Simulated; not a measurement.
CH$_{5}$AlN$_{2}$ (`N=[CH][AlH][NH2]`), one more setting.

```yaml
crystal:
  periodic: [false, false, false]
  atoms:
    - {symbol: N, position_ang: [0.065900, 1.751160, -1.502672]}
    - {symbol: C, position_ang: [-0.423291, 1.056278, -0.549672]}
    - {symbol: Al, position_ang: [0.642699, -0.526166, -0.041894]}
    - {symbol: N, position_ang: [0.029084, -1.553544, 1.260355]}
    - {symbol: H, position_ang: [-0.519262, 2.560307, -1.733335]}
    - {symbol: H, position_ang: [-1.374257, 1.353008, -0.073579]}
    - {symbol: H, position_ang: [2.002899, -0.901406, -0.747336]}
    - {symbol: H, position_ang: [0.489825, -2.383360, 1.598240]}
    - {symbol: H, position_ang: [-0.824897, -1.402577, 1.772691]}
basis:
  gaussian: {orbitals: "6-31G*"}
magnetization: {spin_polarized: true, initial_magnetization: 0}
hamiltonian: {xc: {name: wB97X}}
output: {forces: true}
```

```sh
$ dft run in.yaml --threads 2 --pin off --events-out ev --progress --plain --max-ram 4352MiB
```

Output, abridged:

```
Functional definition: wB97X
741 factors; integrals over basis functions are off by at most 6.0e-4 eV
210 factors; integrals over basis functions are off by at most 4.2e-6 eV
mean field evaluation 1: about -10687.1107 eV, gradient 3.9e1 eV
mean field evaluation 2: about -10687.4782 eV, gradient 3.8e1 eV
mean field evaluation 4: about -10693.2642 eV, gradient 1.5e0 eV
mean field evaluation 8: about -10693.4089 eV, gradient 9.0e-2 eV
mean field evaluation 16: about -10693.4090 eV, gradient 6.5e-5 eV
mean field -10693.40897008 eV, -392.9755313974 hartree, gradient 6.5e-5 eV, S^2 0.000000; 0 other end points of the search recorded, 0 dependent functions left out
reference -10693.40893587 eV, -392.9755301404 hartree; 19, 19 occupied and 55, 55 virtual orbitals, 741 factors
Total energy: -10693.40893587 eV, -392.9755301404 hartree
Atom 0 at     0.065900     1.751160    -1.502672 Å, force     0.293904     0.134132    -0.336391 eV/Å
Atom 1 at    -0.423291     1.056278    -0.549672 Å, force    -0.159833    -0.199973     0.289315 eV/Å
Atom 2 at     0.642699    -0.526166    -0.041894 Å, force     0.007755     0.135053    -0.117218 eV/Å
Atom 3 at     0.029084    -1.553544     1.260355 Å, force     0.010923    -0.028501     0.015481 eV/Å
Atom 4 at    -0.519262     2.560307    -1.733335 Å, force    -0.091554     0.051084     0.027616 eV/Å
Atom 5 at    -1.374257     1.353008    -0.073579 Å, force    -0.054119     0.031848     0.014244 eV/Å
Atom 6 at     2.002899    -0.901406    -0.747336 Å, force     0.054700    -0.020196    -0.024190 eV/Å
Atom 7 at     0.489825    -2.383360     1.598240 Å, force     0.079970    -0.135367     0.051765 eV/Å
Atom 8 at    -0.824897    -1.402577     1.772691 Å, force    -0.141745     0.031920     0.079378 eV/Å
Dipole moment:    -0.432320    -0.088264     0.398857 e Å
```

Hardware: 2 threads of an Arm Neoverse V2 on a shared host. Wall time 5.5 s, peak host memory 0.38 GiB.
